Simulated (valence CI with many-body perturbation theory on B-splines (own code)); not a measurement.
The numbers below are computed, except where a source is named.
**Rf80+: magnetic and hyperfine properties of the levels**

Method: valence CI with perturbative core correlation (CI+MBPT): six valence electrons over a frozen Dirac-Fock core [Ar], a basis of 7 s, 7 p, 8 d, 6 f, 4 g, 1 h functions for each j, with the one-electron correlation potential Σ1, the two-electron term Σ2, the three-electron term Σ3, Breit, model QED; selected CI, second order for the rest, scaled by the run's own slope (own B-spline code, finite nucleus).

No measured spectrum was set against this ion. As an estimate, large intervals hold to a few tenths of a per cent, small ones and those within an open d or f shell to about a per cent. Among the levels kept, up to 400 cm⁻¹ of a level comes from second order outside the variational space, and about a tenth of that is noise between levels of different J, which matters for small intervals. Only levels of the ground parity were solved; by the run's estimate the other parity begins above the list, which can be wrong where configurations are misplaced.

A/g_I is the dipole constant over the nuclear g factor μ/I (μ in nuclear magnetons, uniformly magnetised nucleus), B/Q the quadrupole constant per barn. Both hold the static response of the core; the bare values leave it out. Large factors of s and p1/2 electrons are usually good to 5 to 10 %; those of open d and f shells near neutrality can be off by tens of per cent, and small factors of p3/2, d and f electrons come from cancelling terms and can be off by a factor of two or in sign, in half-filled shells by more. B is blank for J = 1/2, where it vanishes, and for nearly pure S terms. Energies count from the lowest level. Levels with J = 0 are left out.

Levels are named by their leading jj configuration (3d3/2^4 stands for four electrons in 3d with j = 3/2), which in mixed levels can hold well under half, so a name can repeat and another be missing. Letters in brackets count levels of one name in rising energy.

```tsv
Level	E (eV)	g	A/g_I (MHz)	A/g_I bare	B/Q (MHz/b)	B/Q bare
(3d3/2^4 3d5/2^2) J=4	0.00	1.189	126000	130000	225000	224000
(3d3/2^4 3d5/2^2) J=2	14.10	1.199	125000	129000	-153000	-152000
(3d3/2^3 3d5/2^3) J=4 [a]	339.11	1.171	130000	134000	223000	224000
(3d3/2^3 3d5/2^3) J=3 [a]	340.11	1.278	77900	82100	-14000	-14700
(3d3/2^3 3d5/2^3) J=6	347.81	1.078	186000	189000	-270000	-271000
(3d3/2^3 3d5/2^3) J=1 [a]	348.79	1.175	144000	148000	-76700	-75800
(3d3/2^3 3d5/2^3) J=5	349.40	1.113	163000	166000	135000	136000
(3d3/2^3 3d5/2^3) J=2 [a]	363.32	0.999	224000	226000	-160000	-159000
(3d3/2^3 3d5/2^3) J=3 [b]	365.18	1.058	196000	198000	-17700	-18900
(3d3/2^3 3d5/2^3) J=4 [b]	387.47	1.038	208000	210000	-240000	-240000
(3d3/2^3 3d5/2^3) J=3 [c]	390.82	1.042	206000	208000	-267000	-266000
(3d3/2^3 3d5/2^3) J=1 [b]	391.46	1.288	53000	57000	165000	165000
(3d3/2^3 3d5/2^3) J=2 [b]	392.13	1.102	170000	173000	346000	346000
```

The calculation behind this took 2.7 min on one thread of Intel Xeon at 2.3 GHz. The host was shared, so the time is rough.
